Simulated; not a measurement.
Basis sets compared for Co2(CO)8 unbridged (Co2C8O8). Charge 0, multiplicity 1. Geometry r2SCAN-D4/def2-SVP. The program on 2 threads of AMD EPYC 7R13 on a shared host and a share (18 GiB) of an NVIDIA H100 80GB HBM3; times are rough, and most runs start from earlier orbitals.

| atom | x (Å) | y (Å) | z (Å) |
| --- | --- | --- | --- |
| C1 | -0.155 | -0.389 | 1.872 |
| C2 | -2.576 | -0.542 | 0.706 |
| C3 | -0.555 | -2.629 | 0.431 |
| C4 | -0.984 | -0.760 | -1.456 |
| C5 | -0.627 | 1.812 | -0.057 |
| C6 | 1.222 | 1.420 | -1.977 |
| C7 | 1.910 | 1.749 | 0.839 |
| C8 | 1.762 | -0.659 | -0.356 |
| Co9 | -0.869 | -0.878 | 0.316 |
| Co10 | 0.868 | 0.879 | -0.316 |
| O11 | 0.239 | -0.146 | 2.926 |
| O12 | -3.685 | -0.415 | 0.970 |
| O13 | -0.437 | -3.766 | 0.526 |
| O14 | -1.139 | -0.763 | -2.597 |
| O15 | -1.533 | 2.507 | 0.084 |
| O16 | 1.512 | 1.821 | -3.011 |
| O17 | 2.616 | 2.353 | 1.512 |
| O18 | 2.430 | -1.595 | -0.411 |

Single mean-field runs in def2-TZVP are fitted with def2-universal-jkfit. The restricted singlet is unstable towards broken spin symmetry in Hartree–Fock (as tested in another run); at PBE-D4/def2-SVP, PBE-D4/def2-TZVP, PBE0-D4/def2-SVP, PBE0-D4/def2-TZVP this wasn't settled. No other spin state of charge 0 was run. Another isomer (singlet) lies 0.09 eV lower at PBE-D4/def2-TZVP; other spin states weren't run for this one.

Binding counts from free atoms (C triplet, Co quartet, O triplet) in the same basis, without a counterpoise term.

| level | functions | energy (Eh) | HOMO (eV) | LUMO (eV) | binding per atom (eV) | wall time |
| --- | --- | --- | --- | --- | --- | --- |
| PBE-D4/def2-SVP | 286 | -3670.0404 | -5.91 | -3.57 | 6.33 | 2.4 s |
| PBE0-D4/def2-SVP | 286 | -3669.8419 | -7.12 | -2.35 | 5.71 | 2.8 s |

(1) Estimate the rows for PBE-D4/def2-TZVP (with forces), PBE0-D4/def2-TZVP.

Results:

(1) 
```json
{"level": "PBE-D4/def2-TZVP (with forces)", "functions": "586", "energy (Eh)": "-3671.4774", "HOMO (eV)": "-6.12", "LUMO (eV)": "-3.81", "binding per atom (eV)": "6.14", "wall time": "3.3 s"}
{"level": "PBE0-D4/def2-TZVP", "functions": "586", "energy (Eh)": "-3671.2742", "HOMO (eV)": "-7.26", "LUMO (eV)": "-2.53", "binding per atom (eV)": "5.59", "wall time": "3.2 s"}
```
